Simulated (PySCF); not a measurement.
Isomers of C7H14, mass 98.110 u with the commonest isotopes. Method: PBE0-D3(BJ)/def2-SVP geometry optimisation, gas phase in PySCF. One conformer each, none proved a minimum here; rigid rotors.

Task: Order these by rotational constant A, largest first.
A. `[CH3:1]/[CH:2]=[C:3](\[CH3:4])[CH2:5][CH2:6][CH3:7]` with C2–C3–C5–C6 -118°, C3–C5–C6–C7 61°
B. `[CH3:1][CH:2]1[CH2:3][CH2:4][CH2:5][CH2:6][CH2:7]1` with C1–C2–C3–C4 179°, C2–C3–C4–C5 -55°, C3–C4–C5–C6 55°, C4–C5–C6–C7 -55° (methylcyclohexane)
C. `[CH2:1]=[C:2]([CH2:3][CH3:4])[CH2:5][CH2:6][CH3:7]` with C1–C2–C3–C4 -124°, C1–C2–C5–C6 -122°, C2–C5–C6–C7 178°

Result: B (4226 MHz), A (4056 MHz), C (3494 MHz).

Task: Order these by radius of gyration √(Σ m r²/M), smallest first.
A. `[CH3:1][CH:2]1[CH2:3][CH2:4][CH2:5][CH2:6][CH2:7]1` with C1–C2–C3–C4 179°, C2–C3–C4–C5 -55°, C3–C4–C5–C6 55°, C4–C5–C6–C7 -55°
B. `[CH2:1]=[CH:2][CH2:3][C:4]([CH3:5])([CH3:6])[CH3:7]` with C1–C2–C3–C4 116° (4,4-dimethyl-1-pentene)
C. `[CH3:1]/[CH:2]=[C:3](\[CH3:4])[CH2:5][CH2:6][CH3:7]` with C2–C3–C5–C6 -118°, C3–C5–C6–C7 61° ((E)-3-methyl-2-hexene)
D. `[CH2:1]=[C:2]([CH2:3][CH3:4])[CH2:5][CH2:6][CH3:7]` with C1–C2–C3–C4 -124°, C1–C2–C5–C6 -122°, C2–C5–C6–C7 178° (2-ethyl-1-pentene)

Result: A (1.843 Å), B (1.965 Å), C (2.073 Å), D (2.117 Å).

Task: Order these by rotational constant B, largest first.
A. `[CH3:1]/[CH:2]=[C:3](\[CH3:4])[CH2:5][CH2:6][CH3:7]` with C2–C3–C5–C6 -118°, C3–C5–C6–C7 61° ((E)-3-methyl-2-hexene)
B. `[CH3:1][CH:2]1[CH2:3][CH2:4][CH2:5][CH2:6][CH2:7]1` with C1–C2–C3–C4 179°, C2–C3–C4–C5 -55°, C3–C4–C5–C6 55°, C4–C5–C6–C7 -55° (methylcyclohexane)
C. `[CH2:1]=[C:2]([CH2:3][CH3:4])[CH2:5][CH2:6][CH3:7]` with C1–C2–C3–C4 -124°, C1–C2–C5–C6 -122°, C2–C5–C6–C7 178° (2-ethyl-1-pentene)

Result: B (2194 MHz), C (1581 MHz), A (1478 MHz).

```
      SMILES  point group  Ia (u·Å²)  Ib (u·Å²)  Ic (u·Å²)      κ  μa (D)  μb (D)  μc (D)
C/C=C(\C)CCC           C1     124.60     341.92     376.59  -0.90    0.00    0.26    0.18
  C=C(CC)CCC           C1     144.63     319.73     415.14  -0.68    0.26    0.54    0.08
   CC1CCCCC1           Cs     119.59     230.31     316.89  -0.54    0.04    0.00    0.06
C=CCC(C)(C)C           C1     122.62     314.60     320.42  -0.98    0.31    0.09    0.03
```

Time and hardware: 4 timed runs behind this (PBE0-D3(BJ)/def2-SVP geometry optimisation; inputs of 21 atoms) needed 50 s to 3 min of wall time each, on one thread of Intel Xeon Platinum 8488C (where recorded). Some hosts were shared with other jobs.
